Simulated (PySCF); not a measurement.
Isomers of C3H11NSi2. Computed with TDDFT B3LYP/def2-SVPD, vertical, gas phase, core orbitals frozen in the response in PySCF 2.14.0, density-fitted response routines. Geometries: GFN2-xTB; one conformer of each isolated species. Triplets are in the Tamm–Dancoff approximation.

A. `[SiH2]1C[Si](C1)(C)N`
B. `N[SiH2][SiH2]C1CC1`
C. `[SiH2]1C[SiH](CN)C1`

Lowest singlet levels (six at most, fewer where fewer were computed) with oscillator strengths:

1. 226 nm (f 0.003); 194 nm (f 0.010); 188 nm (f 0.018); 185 nm (f 0.028); 183 nm (f 0.001); 182 nm (f 0.018); T1 5.20 eV
2. 216 nm (f 0.007); 211 nm (f 0.003); 195 nm (f 0.006); 194 nm (f 0.010); 185 nm (f 0.006); 182 nm (f 0.011); T1 5.53 eV
3. 209 nm (f 0.035); 193 nm (f 0.078); 189 nm (f 0.006); 185 nm (f 0.017); 184 nm (f 0.006); 182 nm (f 0.038); T1 5.72 eV

Question: Which spectrum belongs to which structure?

Answer: 1 = B, 2 = C, 3 = A.
- A: S1 at 5.95 eV, HOMO→LUMO (96%); Löwdin shares by element: HOMO nitrogen 42%, carbon 22% or more, silicon 11% or more, hydrogen 4% or more (atoms not listed hold the other 21%); LUMO silicon 31%, hydrogen 20% or more (atoms not listed hold the other 49%); HOMO -6.82 and LUMO 0.06 eV.
- B: S1 at 5.49 eV, HOMO→LUMO (99%); Löwdin shares by element: HOMO nitrogen 56%, hydrogen 16% or more, silicon 15% or more; LUMO silicon 46%, nitrogen 9%, hydrogen 8% or more (atoms not listed hold the other 37%); HOMO -7.08 and LUMO -0.51 eV.
- C: S1 at 5.74 eV, HOMO→LUMO (71%), HOMO→LUMO+1 (25%); Löwdin shares by element: HOMO nitrogen 56%, carbon 16% or more, hydrogen 13% or more (atoms not listed hold the other 15%); LUMO silicon 34%, carbon 22% or more (atoms not listed hold the other 45%); HOMO -6.66 and LUMO -0.08 eV.

Time and hardware: 3 timed runs behind this (TDDFT B3LYP/def2-SVPD; inputs of 17 atoms) took 23 s to 1.8 min of wall time each, on one thread of AMD EPYC 9R45 or Intel Xeon at 2.5 GHz (where recorded). Some hosts were shared, so the times are rough.
